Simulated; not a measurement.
The numbers below are computed, except where a source is named.
No71+, 31 electrons, occupied as [Ar] 3d10 4s2 4p1 (the NIST ground configuration).

Level of theory: scalar-relativistic Kohn-Sham, PBE, spin-polarised, spherical densities, finite nucleus; open shells are filled with parallel spins first (spin-orbit coupling, left out, can overturn this in heavy ions); Fermi nuclear charge, rms radius 5.9 fm (estimated from 0.836 A^(1/3) + 0.57 fm) (a radial shooting solver on a logarithmic mesh with Libxc functionals).

Energy parts (hartree):
total: -31801.1350
kinetic: 40312.8556
electron-nucleus: -76301.0213
Hartree: 4565.0880
exchange-correlation: -378.0573

Orbitals (lengths in bohr, moments of r in powers of bohr; r(90%) holds 90 % of the orbital's charge):
orbital  occ.  eigenvalue (hartree)  r(90%)
1s up       1             -5688.707  0.0218
1s down     1             -5688.640  0.0218
2s up       1             -1249.229  0.0764
2s down     1             -1249.191  0.0764
2p up       3             -1030.454  0.0767
2p down     3             -1030.399  0.0767
3s up       1             -446.5101   0.182
3s down     1             -446.4462   0.182
3p up       3             -386.2083   0.194
3p down     3             -386.1350   0.193
3d up       5             -344.1851   0.181
3d down     5             -344.1191   0.181
4s up       1             -221.0494   0.346
4s down     1             -220.7165   0.346
4p up       1             -198.3988   0.369
4p down     0             -198.0611   0.369

The highest occupied level is 4p up at -5398.7 eV. Summed over all electrons, <r^2> = 0.5467 bohr^2, which gives a Langevin (diamagnetic) susceptibility term of -0.433 x 10^-6 cm^3/mol. Spin moment in Bohr magnetons: 1.

Time and hardware: the run behind this took 0.18 s of wall time on one thread (processor not recorded).
